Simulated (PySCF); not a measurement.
## Substituent chemical shifts

Parent skeleton `[CH3:1][O:2][CH2:3][SiH2:4][CH:5]=[C:6]=[O:7]`; one hydrogen on atom 3 is replaced by X. Hydrogens on one atom are averaged.

Fast rotation and ring inversion assumed for equivalent nuclei, one conformer, non-relativistic Hamiltonian, in vacuum. NMR shieldings at PBE0/pcSseg-1/GIAO; coordinates at the GFN2-xTB level; PySCF 2.14.

References, each an isolated molecule treated in the same way: 13C and 29Si and 1H against TMS; 17O against H2O.

Parent (X = H): C1 65.5, O2 6.3, C3 64.5, Si4 -46.3, C5 -7.4, C6 182.6, O7 312.8, H(C1) 3.52, H(C3) 3.40 ppm. Effects are Δδ = δ(X) − δ(H), positive for deshielding.

Question: Give Δδ (ppm) for X = OSiH3, OCH3, C2H5, SCH3, iPr, CN, C(S)CH3.

Answer: 
```csv
X,SMILES,C1,O2,C3,Si4,C5,C6,O7,H(C1),H(C3)
OSiH3,CO[C@H](O[SiH3])[SiH2]C=C=O,-7.5,+66.2,+37.0,-4.7,-0.6,-0.5,-2.5,+0.10,+1.30
OCH3,COC(OC)[SiH2]C=C=O,-10.4,+42.4,+40.0,-6.9,-1.0,-0.5,+2.6,+0.06,+1.65
C2H5,CC[C@H](OC)[SiH2]C=C=O,-6.7,+7.5,+12.1,+4.1,+0.1,+0.9,-3.7,-0.02,-0.02
SCH3,CO[C@@H]([SiH2]C=C=O)SC,-8.7,+16.2,+16.3,+0.8,+0.2,-0.4,-2.5,+0.00,+0.67
iPr,CO[C@H]([SiH2]C=C=O)C(C)C,-4.5,+18.7,+17.7,-4.0,+3.0,+1.2,-1.6,-0.02,-1.12
CN,CO[C@@H](C#N)[SiH2]C=C=O,-3.6,+15.4,-5.1,+8.7,+0.6,-0.3,+1.9,+0.15,+0.25
C(S)CH3,CO[C@@H]([SiH2]C=C=O)C(C)=S,-2.6,+44.7,+35.3,+21.0,+2.0,+0.3,+0.7,+0.03,+1.57
```

Question: Which position responds most, and to which substituents?

Answer: O2: from +7.5 ppm with C2H5 to +66.2 ppm with OSiH3.

Unscaled 17O shifts of doubly bonded oxygen tend to come out too high, by tens of ppm or more. Experimental scales use liquid or dissolved standards, which lie at an offset from isolated H2O (liquid H2O: subtract about 36 ppm).

Run times: 8 timed runs behind this (PBE0/pcSseg-1 NMR shielding; inputs of 15 to 24 atoms) took 37 s to 1.9 min of wall time each (median 91 s), on one thread of Arm Neoverse N1. The hosts were shared with other jobs.
